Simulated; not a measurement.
Question: Charge is removed step by step from the 7s up level of neutral roentgenium, starting from [Rn] 5f14 6d10 7s(up 1, down 0). Level of theory: scalar-relativistic Kohn-Sham, PBE, spin-polarised, spherical densities, finite nucleus; Fermi nuclear charge, rms radius 6.05 fm (estimated from 0.836 A^(1/3) + 0.57 fm) (a radial shooting solver on a logarithmic mesh with Libxc functionals). At the starting occupation the eigenvalue is -8.609 eV. Estimate the energy to remove one whole electron from this level, the eigenvalue at the end, and how far E(n) bends from a straight line.

Answer: Delta-SCF 12.394 eV; final eigenvalue -16.300 eV; the deviation from the straight line is -0.962 eV at 0.5 electron removed, the largest on the grid computed. Slater's transition state (half an electron removed) gives 12.377 eV. Integrating minus the eigenvalue over the occupation (Janak's theorem) gives 12.403 eV. In this scalar-relativistic scheme the density is built from large components alone, so the theorem holds only approximately. The mean slope of the eigenvalue, de/dn, is 7.69 eV per electron.

Cost: 11 timed runs behind this needed 0.28 to 0.31 s of wall time each (median 0.3 s), on one thread (processor not recorded).
